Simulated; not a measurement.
Reactions of C₂H₅BOSi, SMILES `BC=C1O[SiH2]1`.

Calculated with an electronic-structure code (gas phase, PBE0-D4/def2-TZVP geometries, no zero-point term in ΔE). CCSD(T)/CBS is the MP2 limit (def2-TZVPP, def2-QZVPP) plus CCSD(T) − MP2 in def2-TZVPP, frozen cores. This one scheme is used for every species. Double bonds are as drawn, so ΔE can hold a change between cis and trans. DFT in def2-TZVPP. For Ge outer-core shells are correlated without core-valence functions, which leaves a few kJ/mol of doubt a bond. Scalar relativity is left out up to krypton. One conformer a species, not always the lowest.

| reaction | CCSD(T)/CBS(def2) (kcal/mol) |
| --- | --- |
| `B/C=C1\O[SiH2]1` + `CN[SiH2]Cl` → `BN(C)[SiH2]Cl` + `C=C1O[SiH2]1` | ? |
| `B/C=C1\O[SiH2]1` + CH₃OH → `BOC` + `C=C1O[SiH2]1` | -26.4 |
| `B/C=C1\O[SiH2]1` + `OC[SiH](F)F` → `BOC[SiH](F)F` + `C=C1O[SiH2]1` | -26.4 |
| `B/C=C1\O[SiH2]1` + `O[SiH2][GeH2][F]` → `BO[SiH2][GeH2][F]` + `C=C1O[SiH2]1` | ? |
| `B/C=C1\O[SiH2]1` + `CCN` → `BNCC` + `C=C1O[SiH2]1` | -28.1 |
| `B/C=C1\O[SiH2]1` + `CC(N)=O` → `BNC(C)=O` + `C=C1O[SiH2]1` | -18.8 |

Q: Fill in the missing values. (Best estimate.)

A: Computed: `B/C=C1\O[SiH2]1` + `CN[SiH2]Cl` → `BN(C)[SiH2]Cl` + `C=C1O[SiH2]1`: -23.8 kcal/mol; `B/C=C1\O[SiH2]1` + `O[SiH2][GeH2][F]` → `BO[SiH2][GeH2][F]` + `C=C1O[SiH2]1`: -22.6 kcal/mol.

Largest T1 diagnostic: 0.016, for `B/C=C1\O[SiH2]1`.

Wall-clock times of runs on species here (6 to 12 atoms): PBE0-D4/def2-TZVPP single point (14 runs), 1 to 4.6 s each; PBE0-D4/def2-TZVP vibrational analysis (9 runs), 28 s to 3.1 min each. They ran on 2 to 4 threads of various Arm Neoverse and Intel Xeon processors (where recorded). Some hosts were shared, and the program was a development build.
